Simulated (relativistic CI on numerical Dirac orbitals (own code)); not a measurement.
What each ingredient does to the levels of Cn CV

Base calculation: Dirac-Coulomb-Breit CI, separate exchange-only KLI orbitals for each configuration, QED by a radiative potential, unscaled Slater integrals.

CI space (outside the closed core 1s2): 2s²2p⁴, 2s2p⁵, 2p⁶, 2s²2p³3s, 2s²2p³3p, 2s²2p³3d, 2p⁵3s, 2s2p⁴3s, 2p⁵3p, 2p⁵3d, 2s²2p³4s, 2s2p⁴3p, 2s²2p³4p, 2s²2p²3s², 2s²2p³4d, 2s²2p³4f. Levels of other configurations are missing.

The lowest level and the first level of each name with at least 55 % of one term (blank where a level has no safe partner in the second run):

```csv
Level,Base (eV),Shift (eV)
2s²2p⁴ ³P2,0.0,0.0
2s²2p⁴ ¹S0,118.6,+0.6
2s²2p⁴ ³P1,11114.2,-3.1
2s²2p⁴ ¹D2,11123.4,-3.2
2s2p⁵ ³P°2,11857.6,-1.2
2s2p⁵ ¹P°1,12022.9,-0.6
2s²2p³3p ³P0,22297.2,
2s²2p⁴ ³P0,22375.1,-4.3
2s²2p³3d ³P°0,22424.1,
2s2p⁵ ³P°0,23033.0,-2.8
2s2p⁵ ³P°1,23073.3,-2.6
2p⁶ ¹S0,23964.8,-2.8
2s²2p³3s ³D°3,29866.4,
2s²2p³3s ³S°1,29877.1,
```

At this charge energies of transitions that change n are usually good to better than 1 %, and those within a shell (Δn = 0) to a few per cent.

(1) One thing was changed in a second run, which moved the levels as shown. Which?
A. QED terms removed
B. Breit term removed
C. only the first 3 configurations

## Answers

(1) C. Only the first 3 configurations. With fewer configurations the levels that remain lose their mixing partners.

LS names give the leading component of a level, which can be under half, so a name can repeat, a term be missing and a line seem to break the LS rules.

Timing: of two timed runs behind this, the shorter took 0.07 s of wall time and the longer 1.1 s, on one thread (processor not recorded).
